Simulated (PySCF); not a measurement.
Several orderings of computed values.

Species are written as SMILES; each is one conformer at its optimised geometry, gas phase (atoms past krypton carry core potentials, spin–orbit coupling is left out). Electronic properties by PySCF.

The conformers computed, where there is a choice (atom-mapped SMILES and torsion angles):
- `[OH:1][B:2]([OH:3])[c:4]1[cH:5][cH:6][c:7]([Br:8])[cH:9][cH:10]1`: O1–B2–C4–C5 -177°, H–O1–B2–O3 1°, H–O3–B2–O1 1°
- `[CH3:1][NH:2][AlH2-:3][S+:4]([CH3:5])[CH3:6]`: C1–N2–Al3–S4 92°, N2–Al3–S4–C5 -159°
- `[OH:1][B:2]([OH:3])[SiH2:4][Cl:5]`: O1–B2–Si4–Cl5 59°, H–O1–B2–O3 2°, H–O3–B2–O1 -1°

Problem. Rank by HOMO energy, highest first (wB97X-D/def2-SVPD at PBE0-D3(BJ)/def2-SVP geometries).
A. `[NH+]#C`
B. `C[NH][AlH2-][S+](C)C`
C. `ClB(N)Cl`
D. `ClB(Cl)N(C)C`
E. `[H][Sn]([H])([CH3])[O]C(C)=O`
F. `OB(O)c1ccc(Br)cc1`

Solution. B (-7.83 eV), F (-8.73 eV), D (-9.47 eV), E (-9.76 eV), C (-10.60 eV), A (-21.58 eV).

Problem. Give the two extremes of that set in hartree.

Solution. `C#[NH+]`: -0.793 Eh; `C[NH][AlH2-][S+](C)C`: -0.288 Eh.

Problem. Rank by vertical ionisation energy, highest first (ΔSCF wB97X-D/def2-SVPD at PBE0-D3(BJ)/def2-SVP geometries).
A. `[H][Sn]([H])([CH3])[O]C(C)=O`
B. `C[NH][AlH2-][S+](C)C`
C. `OB(O)C1=CC=C(Br)C=C1`
D. `C#[NH+]`

Solution. D (23.03 eV), A (9.99 eV), C (8.81 eV), B (8.00 eV).

Problem. By how much do the two ends of that ranking differ?

Solution. By 15.03 eV, between `C#[NH+]` and `C[NH][AlH2-][S+](C)C`.

Problem. Rank by lowest singlet excitation, lowest first (TDDFT wB97X-D/def2-SVPD at PBE0-D3(BJ)/def2-SVP geometries).
A. `c1cc(ccc1Br)B(O)O`
B. `[NH]([AlH2-][S+](C)C)C`
C. `[O]([SnH2][CH3])C(=O)C`
D. `[NH+]#C`
E. `ClB(N)Cl`
F. `CN(C)B(Cl)Cl`

Solution. A (5.17 eV), B (5.43 eV), C (6.10 eV), F (7.07 eV), E (7.45 eV), D (8.45 eV).

Problem. Give the two extremes of that set as wavelengths.

Solution. `OB(O)c1ccc(Br)cc1`: 240 nm; `C#[NH+]`: 147 nm.

Problem. Rank by HOMO–LUMO gap, lowest first (wB97X-D/def2-SVPD at PBE0-D3(BJ)/def2-SVP geometries).
A. `[NH+]#C`
B. `C[NH][AlH2-][S+](C)C`
C. `NB(Cl)Cl`
D. `[H][Sn]([H])([CH3])[O]C(C)=O`
E. `OB(O)c1ccc(Br)cc1`

Solution. E (9.35 eV), B (9.52 eV), D (11.10 eV), C (12.00 eV), A (15.37 eV).

Problem. Rank by lowest triplet excitation (Tamm–Dancoff), highest first (TDA wB97X-D/def2-SVPD at PBE0-D3(BJ)/def2-SVP geometries).
A. `[H][Sn]([H])([CH3])[O]C(C)=O`
B. `NB(Cl)Cl`
C. `C[NH][AlH2-][S+](C)C`
D. `CN(C)B(Cl)Cl`
E. `C#[NH+]`

Solution. E (6.89 eV), B (6.42 eV), A (5.68 eV), D (5.54 eV), C (5.31 eV).

Problem. Rank by smallest rotational constant, highest first (PBE0-D3(BJ)/def2-SVP).
A. `C[NH][AlH2-][S+](C)C`
B. `OB(O)c1ccc(Br)cc1`
C. `C#[NH+]`
D. `O=C1CCO1`
E. `[Cl][Nb]([Cl])([Cl])=[Se]`
F. `OB(O)[SiH2]Cl`

Solution. C (36.827 GHz), D (3.916 GHz), F (1.408 GHz), A (1.032 GHz), E (0.759 GHz), B (0.322 GHz).

Note: wB97X-D ran without an empirical dispersion term, which enters the total energy and its gradient alone.

Wall time of the runs with 4 to 18 atoms in the input: PBE0-D3(BJ)/def2-SVP geometry optimisation (6 runs), 2.5 s to 3.2 min each; TDDFT wB97X-D/def2-SVPD (6 runs), 3.4 s to 7.5 min each. They ran on one thread of various AMD EPYC, Arm Neoverse and Intel Xeon processors (where recorded). This isn't a like-for-like benchmark. Some hosts were shared with other jobs.
